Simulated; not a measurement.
All-electron atom: Tl+ in [Xe] 4f14 5d9.5 6s2 7s0.5 (fractional occupations, a model configuration). Calculated with a radial shooting solver on a logarithmic mesh with Libxc functionals: scalar-relativistic Kohn-Sham, BLYP, spin-polarised, spherical densities, point nucleus; open shells are filled with parallel spins first (spin-orbit coupling, left out, can overturn this in heavy ions).

Local quantities along the radius. ELF = 1/(1 + alpha^2) is the electron localisation function; alpha = (tau - tau_W)/tau_unif compares the Pauli kinetic energy density with that of the uniform gas (summed over spins); s = |grad rho|/(2 (3 pi^2)^(1/3) rho^(4/3)) is the reduced gradient; -r V(r) is the screened charge that the Kohn-Sham potential of spin up presents (atomic units); r v_xc is r times the local exchange-correlation potential of spin up (hartree bohr). tau is taken from the large components.

r (bohr)     ELF      alpha       s  -r V(r)   r v_xc
0.0007287  1.000    0.02087   1.089    80.68  -0.1284
0.001012   1.000    0.02245  0.9079    80.52  -0.1466
0.001404   0.999    0.02505  0.7786    80.30  -0.1718
0.001949   0.999    0.02929  0.6903    80.01  -0.2055
0.002706   0.999    0.03645  0.6356    79.60  -0.2483
0.003756   0.998    0.04921  0.6098    79.04  -0.3001
0.005215   0.995    0.07385  0.6114    78.28  -0.3587
0.007239   0.984     0.1269  0.6402    77.26  -0.4192
0.01005    0.939     0.2556  0.6919    75.91  -0.4733
0.01395    0.744     0.5862  0.7330    74.15  -0.5128
0.01937    0.406      1.210  0.6438    71.86  -0.5405
0.02688    0.364      1.322  0.3800    68.97  -0.6006
0.03732    0.628     0.7700  0.2832    65.39  -0.7547
0.05139    0.739     0.5944  0.3890    61.09  -0.8772
0.07134    0.498      1.004  0.4768    55.83  -0.9045
0.09904    0.379      1.280  0.2614    49.74  -0.9612
0.1375     0.685     0.6775  0.2661    43.02   -1.191
0.1908     0.554     0.8968  0.4846    35.77   -1.190
0.2649     0.316      1.472  0.2295    28.32   -1.147
0.3678     0.699     0.6563  0.2476    21.22   -1.453
0.5105     0.567     0.8737  0.5271    15.02   -1.365
0.7087     0.328      1.432  0.4646    10.26   -1.179
0.9839     0.633     0.7621  0.4262    6.757   -1.250
1.366      0.555     0.8956  0.6632    4.297   -1.148
1.896      0.391      1.248  0.9246    2.882  -0.9592
2.611      0.334      1.413   1.462    2.153  -0.7489
3.625      0.045      4.629   2.422    1.778  -0.5825
5.032      0.225      1.859   1.139    1.611  -0.5270
6.985      0.994    0.07945   2.285    1.482  -0.4614
9.696      1.000   0.005117   6.502    1.328  -0.3264
13.46      1.000  0.0003692   26.32    1.206  -0.2060

On this mesh the ELF has minima near r = 0.023, 0.084, 0.26, 0.71, 4.3 bohr, which separate the shells, and maxima near 0.051 (0.74), 0.16 (0.70), 0.43 (0.70), 1.2 (0.64).

Self-consistent cycle (total energy in hartree, residual of the potential): 1: -20233.77104, 1e+01; 2: -20244.63469, 6e+00; 3: -20246.52060, 1e+00; 4: -20246.39742, 6e-01; 5: -20246.43244, 3e-02; 6: -20246.43867, 1e-02; 7: -20246.43872, 2e-03; 8: -20246.43874, 1e-03; 9: -20246.43874, 1e-04; 10: -20246.43874, 7e-05; 11: -20246.43874, 3e-07; 12: -20246.43874, 1e-06; 13: -20246.43874, 1e-08.

Run time: the run behind this needed 0.38 s of wall time on one thread (processor not recorded).
